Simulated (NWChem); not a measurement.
System meant: AlAsH6O; SMILES of its parts [AsH3].[OH][AlH2]

Input file for NWChem:

```
start job
memory heap 200 mb stack 900 mb global 1100 mb
geometry units angstroms noautosym nocenter noautoz
  Al    -0.601341     1.606300    -0.079624
  H     -1.247481     1.472814     1.375596
  H     -1.483236     1.656751    -1.400167
  O      1.000210     2.252403    -0.231861
  H      1.499263     2.425609     0.576381
  As    -0.081589    -1.132992    -0.371818
  H      0.790443    -1.925977     0.592707
  H      0.609593    -1.628209    -1.633259
  H     -1.218563    -2.144355    -0.412071
end
basis spherical
  * library 6-31g*
end
dft
  xc m06-2x
  iterations 150
end
property
  shielding
end
task dft property
```

End of the output:

```
 Vector   33  Occ=0.000000D+00  E= 4.394490D-02
              MO Center= -5.2D-01,  1.0D+00, -1.2D-01, r^2= 7.4D+00
   Bfn.  Coefficient  Atom+Function         Bfn.  Coefficient  Atom+Function
  ----- ------------  ---------------      ----- ------------  ---------------
    12      0.892324  1 Al py                52      0.535506  6 As s
    10     -0.516707  1 Al s                 11     -0.513445  1 Al px
    48     -0.511594  6 As s                 54      0.496312  6 As py
     8      0.347996  1 Al py                76     -0.308305  9 H  s
    30     -0.212311  4 O  py                53     -0.191750  6 As px

 center of mass
 --------------
 x =  -0.11279067 y =  -0.08633524 z =  -0.52786446

 moments of inertia (a.u.)
 ------------------
         991.886251869424         -57.121332767556           3.577452283634
         -57.121332767556         155.399324827846         -77.524866926462
           3.577452283634         -77.524866926462        1081.942763059475

     Multipole analysis of the density
     ---------------------------------

     L   x y z        total         alpha         beta         nuclear
     -   - - -        -----         -----         ----         -------
     0   0 0 0     -0.000000    -30.000000    -30.000000     60.000000

     1   1 0 0      0.275615      3.499792      3.499792     -6.723968
     1   0 1 0     -1.340866     -1.963970     -1.963970      2.587075
     1   0 0 1      0.404474     15.377499     15.377499    -30.350524

     2   2 0 0    -30.110846    -53.282351    -53.282351     76.453857
     2   1 1 0      0.733888    -13.839558    -13.839558     28.413003
     2   1 0 1      1.877851     -0.789794     -0.789794      3.457439
     2   0 2 0    -29.978722   -261.833081   -261.833081    493.687440
     2   0 1 1      3.536387    -18.884819    -18.884819     41.306025
     2   0 0 2    -30.757548    -37.605590    -37.605590     44.453632

          -----------------------------------------
          Chemical Shielding Tensors (GIAO, in ppm)
          -----------------------------------------

 ------------------------------------------------------------------------
  xm06: d2 not coded                    0
 ------------------------------------------------------------------------
 ------------------------------------------------------------------------
  current input line :
    24: task dft property
 ------------------------------------------------------------------------
 ------------------------------------------------------------------------
 This error has not yet been assigned to a category
 ------------------------------------------------------------------------
 For more information see the NWChem manual at https://nwchemgit.github.io

0: xm06: d2 not coded:Received an Error in Communication
```

Q: What is wrong, and how is it mended?

A: The run crashed. Cause: this functional's second derivatives, which shieldings need, aren't coded here; the fix takes a hybrid GGA instead. This input runs:
```
start job
memory heap 200 mb stack 900 mb global 1100 mb
geometry units angstroms noautosym nocenter noautoz
  Al    -0.601341     1.606300    -0.079624
  H     -1.247481     1.472814     1.375596
  H     -1.483236     1.656751    -1.400167
  O      1.000210     2.252403    -0.231861
  H      1.499263     2.425609     0.576381
  As    -0.081589    -1.132992    -0.371818
  H      0.790443    -1.925977     0.592707
  H      0.609593    -1.628209    -1.633259
  H     -1.218563    -2.144355    -0.412071
end
basis spherical
  * library 6-31g*
end
dft
  xc pbe0
  iterations 150
end
property
  shielding
end
task dft property
```
It converges to -2556.36560 Ha (PBE0/6-31G* (spherical d), GIAO).
